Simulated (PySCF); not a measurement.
Question: Give a PBE0-D3(BJ)/def2-SVP geometry of `C=[P@@]1(C(F)=C(F)F)C[C@H]1C`.

Answer: 
```xyz
18
C6H8F3P angstrom
C      0.068    1.837    1.200
P      0.320    0.318    0.562
C      1.880   -0.569    0.164
F      2.338   -1.455    1.057
C      2.626   -0.303   -0.911
F      2.253    0.555   -1.827
F      3.784   -0.840   -1.182
C     -0.786   -1.066    0.935
C     -0.932   -0.525   -0.476
C     -2.182    0.217   -0.865
H      0.248    2.686    0.535
H      0.284    1.970    2.263
H     -0.333   -2.053    1.073
H     -1.585   -0.822    1.640
H     -0.497   -1.160   -1.255
H     -2.041    0.754   -1.815
H     -2.449    0.954   -0.094
H     -3.022   -0.486   -0.990
```

Orientation and origin are arbitrary. Atoms count from 1 in this order. Of the pairs four or more bonds apart, C1···H17 is among the closest relative to their van der Waals radii: 2.97 Å, 102 % of the sum of Bondi's values. P2 (phosphorus bonded to 4 C) has angles from 49.3° to 130.6°. The 3-membered ring P2–C8–C9 has internal angles of 49.3° to 66.1°. The 3 C–F bonds span 1.305 Å (C5–F7, drawn single) to 1.339 Å (C3–F4, drawn single), a spread of 0.034 Å.

Bonds between heavy atoms (Å): C1=P2 1.667, P2–C3 1.838, C3–F4 1.339, C3=C5 1.336, C5–F6 1.310, C5–F7 1.305, P2–C8 1.810, C8–C9 1.518, C9–C10 1.505, P2–C9 1.832.

Method used: PBE0-D3(BJ)/def2-SVP geometry optimisation, gas phase (PySCF).

Point group: C1 (no symmetry element, even within 0.4 Å). Not checked by PBE0-D3(BJ)/def2-SVP frequencies. One conformer, not necessarily the lowest (C1–P2–C3–F4 98°).

Timing: the PBE0-D3(BJ)/def2-SVP geometry optimisation behind this (18 atoms in its input) took 8.5 min of wall time on one thread of Arm Neoverse N1, with a peak memory of 0.87 GiB. The host was shared with other jobs, which can slow a run.
